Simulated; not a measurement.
Isolated molecules relaxed with PBE0-D4/def2-TZVP; ΔE leaves out vibrations. CCSD(T)/CBS is the MP2 limit (def2-TZVPP, def2-QZVPP) plus CCSD(T) − MP2 in def2-TZVPP, frozen cores. Functionals use def2-TZVPP. For Ge, Se outer-core shells are correlated without core-valence functions, which leaves a few kJ/mol of doubt a bond. Scalar relativity is left out up to krypton. One conformer a species, not always the lowest.

Reaction (redistribution): `S[SiH2][SeH]` + `B[CH](C)[GeH3]` → `BC(C)[SiH2]S` + `[GeH3][SeH]`

```csv
species,PBE0 energy (Eh)
`S[SiH2][SeH]`,-3091.17261
`B[CH](C)[GeH3]`,-2183.08541
`BC(C)[SiH2]S`,-793.83297
`[GeH3][SeH]`,-4480.42618
```

Q: Work out ΔE.

A: ΔE = (-793.83297) + (-4480.42618) − (-3091.17261) − (-2183.08541) = -0.00113 Eh = -0.03 eV. CCSD(T)/CBS gives +0.04 eV.

Largest T1 diagnostic among the species: 0.011.

In def2-TZVPP, CCSD(T) changes the Hartree–Fock value by +0.11 eV (the triples alone add +0.01 eV) and MP2 changes it by +0.14 eV.

Wall-clock times of runs on species here: CCSD(T)/def2-TZVPP single point (4 runs), 31 s to 4.3 min each. They ran on 2 to 4 threads of Arm Neoverse N1 or Arm Neoverse V1 (where recorded). Some shared hosts; development build.
